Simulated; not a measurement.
A made-up structure of C2H4NSi (charge +1), singlet:

```
8
angstrom
C -0.9408 1.4139 -0.1520
Si 0.6131 0.7325 -0.1491
C 0.5030 -1.1123 0.1349
N 0.4166 -2.2391 0.3098
H -1.8278 0.8079 -0.0032
H -1.1071 2.4758 -0.3016
H 2.0073 1.1538 -0.3028
H 0.1322 -1.2173 1.1224
```

It is relaxed with PBE-D4/def2-SVP and then PBE0-D4/def2-TZVP. Atoms count as bonded within 1.22 times the sum of their covalent radii (H–H: 0.88 Å). The end point is not checked to be a true minimum.

Question: Does its bonding change? (A judgement: the text doesn't fix the answer.)

Answer: Computed: Yes. Formed: N4–H8; broken: C3–H8.

Where it ends: The first stage lowers the energy by 3.02 eV in 14 steps. It ends as C₂H₄NSi ([CH2][SiH][C][NH]), total charge +1:
```csv
atom,x (Å),y (Å),z (Å)
C1,-0.9460,1.6362,-0.2996
Si2,0.5934,0.9270,-0.2252
C3,0.4613,-0.8280,0.4063
N4,0.3633,-1.8995,0.7939
H5,-1.8380,1.0927,-0.0078
H6,-1.0975,2.6554,-0.6401
H7,1.9882,1.2751,-0.5053
H8,0.2718,-2.8437,1.1362
```

Labels in which every atom is bracketed show which atoms are joined, not bond orders.

For scale, one of the runs: PBE0-D4/def2-TZVP relaxation, 154 basis functions, launched by `dft run in.yaml --threads 2 --pin off --events-out ev --progress --plain --max-ram 4352MiB`. The run took about 40 s on 2 CPU threads of an Intel Xeon Platinum 8259CL (shared host).
